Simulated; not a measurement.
Results of a calculation; reference values are marked as such.
Ionisation ladder of lawrencium, from Lr XLV to Lr LXVI. Each ion is in the ground configuration listed by NIST, and IE = E(next ion) - E(this ion). Level of theory: scalar-relativistic Kohn-Sham, PBE, spin-unpolarised, spherical densities, point nucleus (a radial shooting solver on a logarithmic mesh with Libxc functionals).

| species | configuration | E (hartree) | IE, Delta-SCF (eV) | -e(HOMO) (eV) | HOMO | <r> HOMO (bohr) | IE, NIST (eV) | kind | error (eV) |
|---|---|---|---|---|---|---|---|---|---|
| Lr XLV | [Kr] 4d10 4f13 | -36460.4743 | 2259.6 | 2220.6 | 4f | 0.274 | 2100 | theory | +159.6 |
| Lr XLVI | [Kr] 4d10 4f12 | -36377.4347 | 2340.4 | 2300.9 | 4f | 0.272 | 2190 | theory | +150.4 |
| Lr XLVII | [Kr] 4d10 4f11 | -36291.4249 | 2422.3 | 2382.3 | 4f | 0.270 | 2290 | theory | +132.3 |
| Lr XLVIII | [Kr] 4d10 4f10 | -36202.4066 | 2505.2 | 2464.7 | 4f | 0.267 | 2380 | theory | +125.2 |
| Lr XLIX | [Kr] 4d10 4f9 | -36110.3419 | 2589.1 | 2548.1 | 4f | 0.265 | 2470 | theory | +119.1 |
| Lr L | [Kr] 4d10 4f8 | -36015.1929 | 2674.1 | 2632.6 | 4f | 0.263 | 2570 | theory | +104.1 |
| Lr LI | [Kr] 4d10 4f7 | -35916.9224 | 2760.0 | 2718.1 | 4f | 0.261 | 2670 | theory | +90.0 |
| Lr LII | [Kr] 4d10 4f6 | -35815.4930 | 2847.0 | 2804.6 | 4f | 0.259 | 2780 | theory | +67.0 |
| Lr LIII | [Kr] 4d10 4f5 | -35710.8679 | 2935.0 | 2892.1 | 4f | 0.257 | 2860 | theory | +75.0 |
| Lr LIV | [Kr] 4d10 4f4 | -35603.0104 | 3023.9 | 2980.6 | 4f | 0.255 | 2960 | theory | +63.9 |
| Lr LV | [Kr] 4d10 4f3 | -35491.8843 | 3113.8 | 3070.1 | 4f | 0.253 | 3060 | theory | +53.8 |
| Lr LVI | [Kr] 4d10 4f2 | -35377.4535 | 3204.7 | 3160.5 | 4f | 0.251 | 3150 | theory | +54.7 |
| Lr LVII | [Kr] 4d10 4f1 | -35259.6824 | 3296.6 | 3252.0 | 4f | 0.249 | 3250 | theory | +46.6 |
| Lr LVIII | [Kr] 4d10 | -35138.5354 | 3786.2 | 3747.1 | 4d | 0.270 | 3741 | theory | +45.2 |
| Lr LIX | [Kr] 4d9 | -34999.3943 | 3871.6 | 3832.2 | 4d | 0.269 | 3821 | theory | +50.6 |
| Lr LX | [Kr] 4d8 | -34857.1150 | 3957.6 | 3917.9 | 4d | 0.268 | 3906 | theory | +51.6 |
| Lr LXI | [Kr] 4d7 | -34711.6763 | 4044.1 | 4004.2 | 4d | 0.266 | 3996 | theory | +48.1 |
| Lr LXII | [Kr] 4d6 | -34563.0578 | 4131.2 | 4091.0 | 4d | 0.265 | 4082 | theory | +49.2 |
| Lr LXIII | [Kr] 4d5 | -34411.2389 | 4218.8 | 4178.3 | 4d | 0.264 | 4165 | theory | +53.8 |
| Lr LXIV | [Kr] 4d4 | -34256.1998 | 4307.0 | 4266.2 | 4d | 0.262 | 4360 | theory | -53.0 |
| Lr LXV | [Kr] 4d3 | -34097.9210 | 4395.7 | 4354.6 | 4d | 0.261 | 4448 | theory | -52.3 |
| Lr LXVI | [Kr] 4d2 | -33936.3834 | 4484.8 | 4443.5 | 4d | 0.260 | 4540 | theory | -55.2 |

Reference values: NIST Atomic Spectra Database (exp. = measured, semi-emp. = semi-empirical, theory = theoretical value adopted there). The ionisation energy per charge of the ion left behind rises most, in proportion, at Lr LVIII ([Kr] 4d10), from 57.835 to 65.280 eV. Spin polarisation and multiplet splitting are left out, so open shells lie too high by an amount that depends on their filling. Spin-orbit splitting is averaged out at the scalar-relativistic level.

Beside tabulated values, note that spin-unpolarised runs miss the spin-polarisation part of the exchange energy of open shells, and scalar-relativistic runs lack spin-orbit coupling.

Cost: 23 timed runs behind this took 0.11 to 0.12 s of wall time each (median 0.12 s), on one thread (processor not recorded).
